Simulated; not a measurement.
A made-up structure of C$_{2}$H$_{4}$BS (charge +1), singlet:

```
8
angstrom
C -0.1819 0.9116 -0.0461
B -1.2639 -0.0906 -0.0284
C 0.4810 -0.5353 0.0367
S -1.0802 -1.7328 0.0508
H 0.0371 1.4307 -0.9770
H -1.6045 -2.9561 0.3304
H 1.0326 -0.7904 -0.8623
H 0.9851 -0.7067 0.9822
```

It is relaxed with PBE-D4/def2-SVP and then PBE0-D4/def2-TZVP. Atoms count as bonded within 1.22 times the sum of their covalent radii (H–H: 0.88 Å). The end point is not checked to be a true minimum.

Does its bonding change? (Judge from chemistry; the calculation decides.)

By the calculation: Yes. Formed: none; broken: B2–C3, C3–S4.

Where it ends: The first stage lowers the energy by 4.66 eV in 20 steps. It ends as C₂H₄BS ([CH2][CH][B][SH]), total charge +1:
```
atom    x (Å)    y (Å)    z (Å)
  C1  -0.1229   0.1344  -0.3894
  B2  -1.0616  -0.9797  -0.2833
  C3   1.1732  -0.0792  -0.0696
  S4  -2.1066  -2.3174  -0.2218
  H5  -0.4570   1.1130  -0.7271
  H6  -2.4639  -2.0129   1.0526
  H7   1.9081   0.7170  -0.1442
  H8   1.5360  -1.0446   0.2693
```

Labels in which every atom is bracketed show which atoms are joined, not bond orders.

For scale, one of the runs: PBE0-D4/def2-TZVP relaxation, 154 basis functions, launched by `dft run in.yaml --threads 2 --pin off --events-out ev --progress --plain --max-ram 4352MiB`. Hardware: 2 CPU threads of an Arm Neoverse V2, shared host. Wall time about 27 s.
